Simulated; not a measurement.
Species: neutral copernicium. Configuration: [Rn] 5f14 6d10 7s2 (a chosen configuration; the ground configuration is not known).

Calculated with a radial shooting solver on a logarithmic mesh with Libxc functionals: scalar-relativistic Kohn-Sham, PBEsol, spin-polarised, spherical densities, finite nucleus; Fermi nuclear charge, rms radius 6.07 fm (estimated from 0.836 A^(1/3) + 0.57 fm).

Energy parts (hartree):
| part | energy |
|---|---|
| total | -46898.6863 |
| kinetic | 62046.3832 |
| electron-nucleus | -124991.8034 |
| Hartree | 16719.2077 |
| exchange-correlation | -672.4738 |

Orbitals (lengths in bohr, moments of r in powers of bohr; <r^-3> diverges for s and p1/2; r(max) is where P^2 peaks):
| orbital | occ. | eigenvalue (hartree) | r(max) | <1/r> | <r^-3> | <r> |
|---|---|---|---|---|---|---|
| 1s | 2 | -7059.067 | 0.005273 | 187.0 | - | 0.009812 |
| 2s | 2 | -1436.786 | 0.03431 | 44.16 | - | 0.04120 |
| 2p | 6 | -1079.848 | 0.03185 | 31.37 | 116100 | 0.04156 |
| 3s | 2 | -384.8008 | 0.09937 | 15.73 | - | 0.1076 |
| 3p | 6 | -289.5810 | 0.1080 | 12.28 | 30550 | 0.1173 |
| 3d | 10 | -231.6777 | 0.08951 | 11.04 | 2681 | 0.1083 |
| 4s | 2 | -109.6430 | 0.2203 | 6.874 | - | 0.2295 |
| 4p | 6 | -78.83412 | 0.2468 | 5.580 | 8866 | 0.2578 |
| 4d | 10 | -56.81106 | 0.2496 | 4.989 | 733.7 | 0.2663 |
| 4f | 14 | -36.35619 | 0.2102 | 4.628 | 172.2 | 0.2528 |
| 5s | 2 | -28.25273 | 0.4390 | 3.257 | - | 0.4530 |
| 5p | 6 | -17.99511 | 0.5033 | 2.659 | 2534 | 0.5246 |
| 5d | 10 | -9.98457 | 0.5538 | 2.269 | 184.9 | 0.5921 |
| 6s | 2 | -4.98859 | 0.8713 | 1.477 | - | 0.9270 |
| 5f | 14 | -2.66517 | 0.6128 | 1.829 | 31.41 | 0.7095 |
| 6p | 6 | -2.24940 | 1.060 | 1.130 | 501.3 | 1.166 |
| 7s | 2 | -0.34244 | 2.070 | 0.5193 | - | 2.452 |
| 6d | 10 | -0.29858 | 1.392 | 0.7448 | 19.45 | 1.751 |

The highest occupied level is 6d at -8.125 eV. Summed over all electrons, <r^2> = 77.96 bohr^2, which gives a Langevin (diamagnetic) susceptibility term of -61.7 x 10^-6 cm^3/mol. The electron density at the nucleus is 4.048e+07 e/bohr^3 (large components only). The density falls to 0.001 e/bohr^3 at r = 4.28 bohr.

The run behind this needed 0.33 s on one thread (processor not recorded).
